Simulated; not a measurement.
Cu(THT)(CN) (C5H8CuNS). Total charge 0; singlet. Geometry PBE-D4/def2-SVP, basis def2-TZVP.

```
run  HOMO (eV)  LUMO (eV)
  A      -6.81      -1.41
  B      -7.35      -0.91
  C      -5.82      -1.99
  D      -5.91      -1.79
  E      -8.66      -0.02
  F      -7.23      -1.03
```

HSE06 is defined as in plane-wave codes, on full-range PBE exchange.

Problem. The runs used BHLYP, HSE06, PBE, PBE0, r2SCAN, r2SCAN0. Estimate which is which.

Solution. A HSE06 (range-separated); B r2SCAN0 (25 % exact exchange); C PBE (0 % exact exchange); D r2SCAN (0 % exact exchange); E BHLYP (50 % exact exchange); F PBE0 (25 % exact exchange). Exact exchange lowers occupied and raises empty levels; among semilocal functionals meta-GGAs tend to open the gap a little, and such runs are hard to tell apart. The gap grows from 3.83 eV (PBE) to 8.64 eV (BHLYP).

Time and hardware: 6 timed runs behind this (inputs of 16 atoms) needed 4.6 to 12 s of wall time each (median 9 s), on 4 threads of Arm Neoverse V2. Of these: PBE-D4/def2-TZVP single point, 4.6 s. The hosts were shared, so the times are rough. The program was a development build.
